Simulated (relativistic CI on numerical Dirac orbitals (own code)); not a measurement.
## Energy levels of Fl113+

These numbers are calculated, not measured: Dirac equation for one electron, model QED (radiative potential, 1s self-energy scaled to tabulated hydrogen-like ionisation energies) (own radial code, finite nucleus).

CI space: 1s, 2s, 2p, 3s, 3p, 3d, 4s, 4p, 4d, 4f, 5s, 5p, 5d, 5f, 5g, 6s, 6p, 6d. Levels of other configurations are missing.

The lowest level is 1s 2S_1/2, with 100 % of that term; Hund's rules for 1s give 2S with J = 1/2, in agreement.

```
No.  Configuration  Term    J   E (Ry)    %  Landé g
  1             1s    2S  1/2      0.0  100    1.422
  2             2p   2P°  1/2  12086.7  100    0.509
  3             2s    2S  1/2  12121.6  100    1.847
  4             2p   2P°  3/2  13114.8  100    1.238
  5             3p   2P°  1/2  14674.2  100    0.601
  6             3s    2S  1/2  14684.3  100    1.937
  7             3d    2D  3/2  14979.7  100    0.756
  8             3p   2P°  3/2  14980.4  100    1.290
  9             3d    2D  5/2  15042.9  100    1.160
 10             4p   2P°  1/2  15529.4  100    0.631
 11             4s    2S  1/2  15533.4  100    1.967
 12             4d    2D  3/2  15655.1  100    0.775
 13             4p   2P°  3/2  15655.3  100    1.310
 14             4f   2F°  5/2  15682.0  100    0.834
 15             4d    2D  5/2  15682.1  100    1.178
 16             4f   2F°  7/2  15694.5  100    1.121
 17             5p   2P°  1/2  15905.4  100    0.644
 18             5s    2S  1/2  15907.3  100    1.981
 19             5d    2D  3/2  15968.2  100    0.784
 20             5p   2P°  3/2  15968.4  100    1.319
 21             5f   2F°  5/2  15982.1  100    0.842
 22             5d    2D  5/2  15982.1  100    1.186
 23             5g    2G  7/2  15988.5  100    0.874
 24             5f   2F°  7/2  15988.5  100    1.129
 25             5g    2G  9/2  15992.2  100    1.097
 26             6p   2P°  1/2  16101.9  100    0.651
 27             6s    2S  1/2  16103.0  100    1.988
 28             6d    2D  3/2  16137.6  100    0.789
 29             6p   2P°  3/2  16137.7  100    1.323
 30             6d    2D  5/2  16145.7  100    1.190
```

Energies count from the lowest computed level; ° marks odd parity.

Timing: a run of the calculation behind this took 1.2 s of wall time on one thread (processor not recorded).
